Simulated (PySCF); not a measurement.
Bonds: W1-C2, W1-C3, W1-C4, W1-C5, W1-C6, W1-Ge12, W1-C16, W1-C18, W1-C20, C2-C3, C2-C6, C3-C4, C4-C5, C5-C6, C16-O17, C18-O19, C20-O21. C2 carries H7; C3 carries H8; C4 carries H9; C5 carries H10; C6 carries H11; Ge12 carries H13, H14, H15.

Geometry: PBE0-D3(BJ)/def2-SVP; GIAO shifts from PySCF, gas phase, scalar relativity only through the core potential, averaged over equivalent atoms.

At PBE0/pcSseg-1 (pcSseg-2 on Ge, def2-TZVP on W) (330 basis functions):
```csv
atoms,δ (ppm)
C18,248.6
C16/C20,236.7
C2/C3/C4/C5/C6,94.0
H7/H8/H9/H10/H11,5.14
H13/H14/H15,3.93
O19,473.5
O17/O21,444.0
```

Referencing at the same level of theory: $^{13}$C (σref 184.41) and $^{1}$H (σref 31.27) against TMS; H2O for $^{17}$O (σref 334.56).

Q: Estimate the result of repeating the calculation with PBE/pcSseg-1 (pcSseg-2 on Ge, def2-TZVP on W).

A: 
```json
{"atoms": "C18", "δ at PBE/pcSseg-1 (pcSseg-2 on Ge, def2-TZVP on W)": "237.7", "change": "-10.9"}
{"atoms": "C16/C20", "δ at PBE/pcSseg-1 (pcSseg-2 on Ge, def2-TZVP on W)": "225.9", "change": "-10.8"}
{"atoms": "C2/C3/C4/C5/C6", "δ at PBE/pcSseg-1 (pcSseg-2 on Ge, def2-TZVP on W)": "93.6", "change": "-0.4"}
{"atoms": "H7/H8/H9/H10/H11", "δ at PBE/pcSseg-1 (pcSseg-2 on Ge, def2-TZVP on W)": "5.11", "change": "-0.03"}
{"atoms": "H13/H14/H15", "δ at PBE/pcSseg-1 (pcSseg-2 on Ge, def2-TZVP on W)": "4.05", "change": "+0.12"}
{"atoms": "O19", "δ at PBE/pcSseg-1 (pcSseg-2 on Ge, def2-TZVP on W)": "464.6", "change": "-8.9"}
{"atoms": "O17/O21", "δ at PBE/pcSseg-1 (pcSseg-2 on Ge, def2-TZVP on W)": "438.2", "change": "-5.8"}
```

Shifts are taken against calculated references (same method and geometry level): TMS for $^{13}$C (σref 180.03) and $^{1}$H (σref 31.20); $^{17}$O (σref 334.63) vs H2O.

The largest change is at C18 (carbon bonded to O, W). Cost: 330 basis functions. The order of the carbon signals is the same at both levels.

W is described by an effective core potential, so it has no shielding of its own here; spin–orbit effects on the atoms bonded to it, which can be large, are absent, and the values of these neighbours are rough. Relativistic effects, spin–orbit coupling among them, are left out; they matter for Ge and for the light atoms bonded to it. Unscaled 17O shifts of doubly bonded oxygen tend to come out too high, by tens of ppm or more. Experimental scales use liquid or dissolved standards, which lie at an offset from isolated H2O (liquid H2O: subtract about 36 ppm).

Of two timed runs behind this (inputs of 21 atoms), the shorter took 99 s of wall time and the longer 1.7 min, on 2 threads of Intel Xeon at 2.8 GHz. The hosts were shared with other jobs, which can slow a run.
